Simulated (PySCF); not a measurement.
Species: MoO2(OtBu)2, C₈H₁₈MoO₄ (singlet state).
Bonds: Mo1–O2, Mo1–O3, Mo1–O4, Mo1–O18, O4–C5, C5–C6, C5–C7, C5–C8, O18–C19, C19–C20, C19–C21, C19–C22. Hydrogens: H9, H10, H11 on C6; H12, H13, H14 on C7; H15, H16, H17 on C8; H23, H24, H25 on C20; H26, H27, H28 on C21; H29, H30, H31 on C22.

Computed by this run: PBE0-D3(BJ)/def2-SVP geometry optimisation, gas phase, def2 core potentials past Kr in PySCF; density fitting, grid level 1; the optimiser is geomeTRIC in internal coordinates, started from a GFN2-xTB structure with every atom displaced at random (about 0.03 Å).

Step 4: E = -18607.8257 eV
```
atom  x, y, z in Å  |  force x, y, z in eV/Å
Mo1     0.4818    0.0007    0.7754    0.036  -0.048   0.028
O2      0.0119    0.0350    2.3889    0.004   0.005  -0.002
O3      2.1635   -0.0583    0.7654   -0.028   0.016  -0.002
O4     -0.1218    1.5037   -0.1019   -0.078  -0.078  -0.058
C5     -0.0523    2.9247   -0.1916   -0.009   0.101  -0.002
C6      1.1627    3.2751   -1.0401    0.025  -0.017  -0.005
C7     -1.3478    3.3757   -0.8561    0.038   0.001   0.018
C8      0.0722    3.4954    1.2158    0.031  -0.021   0.015
H9      1.3008    4.3653   -1.0915   -0.009  -0.001  -0.009
H10     2.0711    2.8295   -0.6070    0.000   0.020   0.008
H11     1.0428    2.8906   -2.0638    0.005  -0.017   0.013
H12    -1.4466    2.9140   -1.8492   -0.006  -0.004   0.005
H13    -1.3588    4.4696   -0.9761   -0.007  -0.013   0.008
H14    -2.2125    3.0782   -0.2449    0.004   0.010  -0.010
H15     0.9858    3.1236    1.7056   -0.003   0.002  -0.004
H16    -0.7921    3.2052    1.8311    0.007  -0.004   0.001
H17     0.1281    4.5933    1.1835   -0.025   0.003   0.002
O18    -0.2143   -1.4956   -0.0520    0.002   0.041  -0.037
C19    -0.1646   -2.9254   -0.0538    0.008   0.014   0.024
C20    -0.4711   -3.4159    1.3551   -0.043   0.002   0.045
C21    -1.2306   -3.3786   -1.0400   -0.038  -0.041  -0.047
C22     1.2281   -3.3492   -0.4989    0.046  -0.025  -0.017
H23    -0.4300   -4.5143    1.3992   -0.014   0.000  -0.009
H24     0.2587   -3.0172    2.0765    0.007  -0.005  -0.008
H25    -1.4756   -3.0916    1.6698    0.056   0.001  -0.016
H26    -2.2207   -3.0178   -0.7250    0.010   0.002   0.006
H27    -1.2631   -4.4770   -1.1015    0.017   0.015   0.014
H28    -1.0202   -2.9800   -2.0435    0.005   0.005   0.020
H29     1.9947   -2.9113    0.1586   -0.009  -0.009   0.009
H30     1.4269   -3.0133   -1.5277   -0.010   0.021   0.019
H31     1.3319   -4.4445   -0.4667   -0.022   0.021  -0.008
```

Step 5: E = -18607.8299 eV
```
atom  x, y, z in Å  |  force x, y, z in eV/Å
Mo1     0.4743    0.0050    0.7577    0.029  -0.022   0.019
O2      0.0123    0.0484    2.3736    0.007  -0.010   0.001
O3      2.1560   -0.0421    0.7375   -0.009   0.006   0.011
O4     -0.1390    1.5018   -0.1229   -0.067   0.028  -0.062
C5     -0.0550    2.9281   -0.1948   -0.044  -0.025   0.028
C6      1.1678    3.2731   -1.0312    0.032   0.029  -0.016
C7     -1.3437    3.3940   -0.8618    0.049  -0.010   0.037
C8      0.0642    3.4762    1.2215    0.042   0.034   0.010
H9      1.3041    4.3633   -1.0912   -0.007  -0.002   0.004
H10     2.0737    2.8336   -0.5869   -0.005   0.009   0.006
H11     1.0568    2.8824   -2.0530    0.008  -0.027  -0.004
H12    -1.4387    2.9405   -1.8583   -0.015  -0.007  -0.015
H13    -1.3499    4.4886   -0.9724    0.002  -0.003   0.008
H14    -2.2126    3.0951   -0.2572    0.000   0.009  -0.012
H15     0.9792    3.1037    1.7080   -0.005  -0.018  -0.003
H16    -0.8001    3.1739    1.8307    0.007  -0.004  -0.002
H17     0.1168    4.5752    1.2071   -0.032  -0.008  -0.006
O18    -0.2179   -1.4961   -0.0637    0.004   0.019  -0.025
C19    -0.1632   -2.9256   -0.0537   -0.005   0.003   0.027
C20    -0.4621   -3.4062    1.3608   -0.088   0.037   0.017
C21    -1.2316   -3.3918   -1.0325   -0.006  -0.023  -0.005
C22     1.2285   -3.3497   -0.5018    0.000  -0.035  -0.022
H23    -0.4402   -4.5047    1.4086    0.018  -0.007   0.003
H24     0.2769   -3.0104    2.0742    0.018  -0.025  -0.005
H25    -1.4598   -3.0668    1.6817    0.053   0.001  -0.020
H26    -2.2219   -3.0336   -0.7159    0.004  -0.003   0.004
H27    -1.2552   -4.4907   -1.0844    0.001   0.011   0.004
H28    -1.0261   -2.9984   -2.0383    0.003   0.005  -0.003
H29     1.9963   -2.9240    0.1617    0.003   0.004  -0.005
H30     1.4256   -3.0075   -1.5287    0.008   0.032   0.025
H31     1.3232   -4.4457   -0.4809   -0.005   0.002   0.002
```

Step 6: E = -18607.8329 eV
```
atom  x, y, z in Å  |  force x, y, z in eV/Å
Mo1     0.4618    0.0098    0.7426    0.016  -0.014   0.006
O2      0.0026    0.0574    2.3591   -0.002  -0.010   0.010
O3      2.1434   -0.0241    0.7207    0.013  -0.001   0.010
O4     -0.1614    1.4993   -0.1453   -0.047   0.090  -0.034
C5     -0.0597    2.9284   -0.1985   -0.023  -0.103   0.024
C6      1.1749    3.2661   -1.0201    0.020   0.044  -0.015
C7     -1.3366    3.4146   -0.8706    0.017   0.001   0.028
C8      0.0543    3.4570    1.2254    0.018   0.042   0.004
H9      1.3110    4.3560   -1.0882   -0.002  -0.003   0.006
H10     2.0747    2.8319   -0.5589   -0.002   0.000   0.001
H11     1.0777    2.8652   -2.0392    0.007  -0.018  -0.006
H12    -1.4298    2.9714   -1.8720   -0.009  -0.002  -0.015
H13    -1.3307    4.5102   -0.9702    0.006  -0.001   0.004
H14    -2.2138    3.1201   -0.2761    0.002   0.005  -0.009
H15     0.9682    3.0800    1.7102   -0.003  -0.015   0.000
H16    -0.8117    3.1443    1.8270    0.004  -0.003  -0.001
H17     0.1020    4.5563    1.2263   -0.017  -0.010  -0.007
O18    -0.2230   -1.4966   -0.0746    0.009  -0.002  -0.017
C19    -0.1619   -2.9256   -0.0536   -0.007  -0.010   0.014
C20    -0.4478   -3.3970    1.3669   -0.059   0.038  -0.008
C21    -1.2358   -3.4051   -1.0209    0.020  -0.002   0.025
C22     1.2282   -3.3473   -0.5102   -0.032  -0.018  -0.010
H23    -0.4416   -4.4955    1.4179    0.024  -0.009   0.008
H24     0.3062   -3.0087    2.0685    0.016  -0.026  -0.001
H25    -1.4351   -3.0413    1.6985    0.018   0.003  -0.009
H26    -2.2252   -3.0511   -0.6974   -0.004  -0.005   0.001
H27    -1.2506   -4.5043   -1.0646   -0.008   0.006  -0.004
H28    -1.0402   -3.0155   -2.0299   -0.001   0.002  -0.014
H29     1.9985   -2.9324    0.1569    0.009   0.009  -0.008
H30     1.4218   -2.9909   -1.5327    0.012   0.022   0.016
H31     1.3180   -4.4435   -0.5036    0.007  -0.009   0.003
```

**Question.** Estimate the geometry and energy of step 7. (The exact step hangs on the optimiser's Hessian estimate; all steps are aligned on step 6, rigid shifts and turns removed.)

**Answer.** E = -18607.8341 eV, largest force 0.097 eV/Å
```
atom  x, y, z in Å  |  force x, y, z in eV/Å
Mo1     0.4505    0.0121    0.7363   -0.001   0.001  -0.004
O2     -0.0142    0.0594    2.3512   -0.004  -0.005   0.004
O3      2.1323   -0.0138    0.7212    0.015  -0.002   0.005
O4     -0.1769    1.4980   -0.1583   -0.022   0.071   0.000
C5     -0.0629    2.9267   -0.2012    0.008  -0.096   0.010
C6      1.1811    3.2602   -1.0121    0.001   0.025  -0.003
C7     -1.3299    3.4285   -0.8785   -0.005   0.009   0.005
C8      0.0462    3.4468    1.2263   -0.004   0.023  -0.001
H9      1.3180    4.3496   -1.0838   -0.001  -0.002   0.003
H10     2.0756    2.8282   -0.5387    0.000  -0.003  -0.001
H11     1.0948    2.8522   -2.0296    0.002  -0.005  -0.003
H12    -1.4221    2.9929   -1.8836   -0.002   0.001  -0.006
H13    -1.3123    4.5246   -0.9706    0.004   0.000   0.000
H14    -2.2146    3.1400   -0.2924    0.000  -0.001  -0.002
H15     0.9575    3.0656    1.7127    0.001  -0.004   0.002
H16    -0.8223    3.1302    1.8222    0.001  -0.002  -0.001
H17     0.0914    4.5460    1.2333   -0.002  -0.004  -0.002
O18    -0.2265   -1.4977   -0.0804    0.015  -0.003  -0.011
C19    -0.1609   -2.9265   -0.0535   -0.009  -0.013   0.005
C20    -0.4344   -3.3933    1.3708   -0.013   0.018  -0.012
C21    -1.2408   -3.4131   -1.0105    0.015   0.007   0.020
C22     1.2269   -3.3445   -0.5197   -0.020  -0.002   0.001
H23    -0.4340   -4.4919    1.4236    0.012  -0.004   0.004
H24     0.3323   -3.0121    2.0625    0.007  -0.012   0.000
H25    -1.4139   -3.0289    1.7130   -0.007   0.003   0.002
H26    -2.2289   -3.0627   -0.6789   -0.004  -0.003  -0.001
H27    -1.2517   -4.5122   -1.0512   -0.006  -0.001  -0.005
H28    -1.0558   -3.0249   -2.0222   -0.002   0.000  -0.009
H29     2.0002   -2.9338    0.1468    0.005   0.005  -0.004
H30     1.4160   -2.9761   -1.5387    0.007   0.006   0.003
H31     1.3180   -4.4405   -0.5230    0.007  -0.007   0.000
```

The energy changes by -0.0012 eV. The first-order estimate −F·Δx gives -0.0018 eV and the mean of the old and new forces, exact on a quadratic surface, -0.0011 eV. The step makes an angle of 85° with the force vector and moves no atom by more than 0.028 Å.

The cost below is that of the whole optimisation. Time: 5.9 min wall, 14 min CPU; peak memory 2.5 GiB. Hardware: AMD EPYC 7R43, 2 threads (shared host).
